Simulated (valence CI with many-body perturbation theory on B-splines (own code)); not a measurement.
**Sensitivity of CI+MBPT for Db⁹²⁺**

Calculated by valence CI with perturbative core correlation (CI+MBPT): three valence electrons over a frozen Dirac-Fock core [Ne], radial functions for each j: 6 s, 6 p, 5 d, 3 f, 1 g, with the one-electron correlation potential Σ1 (screened to all orders), the two-electron term Σ2, the three-electron term Σ3, Breit, model QED; selected single and double excitations, second order for the rest, scaled by the run's own slope (own B-spline code, finite nucleus).

The last digits are not significant, and no measured levels were compared; by estimate large intervals hold to a few tenths of a per cent, small ones and those within an open d or f shell to about a per cent.

The reference run has the lowest level (3s^2 3p1/2) J=1/2 and an ionisation energy of 16401.9 eV. Its largest variational space holds 2878 state functions.

Levels are named by their leading jj configuration (3d3/2^4 stands for four electrons in 3d with j = 3/2), which in mixed levels can hold well under half, so a name can repeat and another be missing. Letters in brackets count levels of one name in rising energy.

Changed runs:
A. logarithmic knot step 0.27 → 0.4
B. averaging of valence orbitals over low configurations on → off
C. scale of Σ1 1 → 0; Davidson tolerance 2e-05 → 0.001
D. closed core [Ne] → [Ne] 3s1 (bad on purpose)

Excitation energies of the reference run in cm⁻¹, and shifts in cm⁻¹:

```csv
Level,Reference,A,B,C
(3s 3p1/2^2) J=1/2,2453580,+16,+68,+3533
(3s^2 3p3/2) J=3/2,17009700,-18,+17,-4648
(3s 3p1/2 3p3/2) J=3/2 [a],19037400,-2.7,+89,-1145
(3s 3p1/2 3p3/2) J=5/2,19278700,-2.0,+85,-1147
(3s 3p1/2 3p3/2) J=3/2 [b],19452000,-5.0,+91,-1241
(3s 3p1/2 3p3/2) J=1/2,19663300,-1.5,+84,-1153
(3s^2 3d3/2) J=3/2,20066400,-7.3,+94,-1382
(3s 3p1/2 3d3/2) J=3/2 [a],21663600,+5.0,+152,+2054
(3s 3p1/2 3d3/2) J=5/2,21924300,+4.8,+160,+2036
(3p1/2^2 3p3/2) J=3/2,21957200,+10,+148,+2205
(3s 3p1/2 3d3/2) J=1/2,22303400,+4.5,+188,+2022
(3s 3p1/2 3d3/2) J=3/2 [b],22497500,+7.6,+159,+2101
Ionisation energy (eV),16401.9,-0.0027,+0.0027,-1.6
```

Run D: It gave no result: the perturbation theory needs a core of closed shells. The program said: "the core must hold closed shells only".

Cost: 3 of the runs behind this took 8.1 to 9.7 s of wall time each, on one thread of Arm Neoverse V1. The hosts were shared with other jobs, which can slow a run.
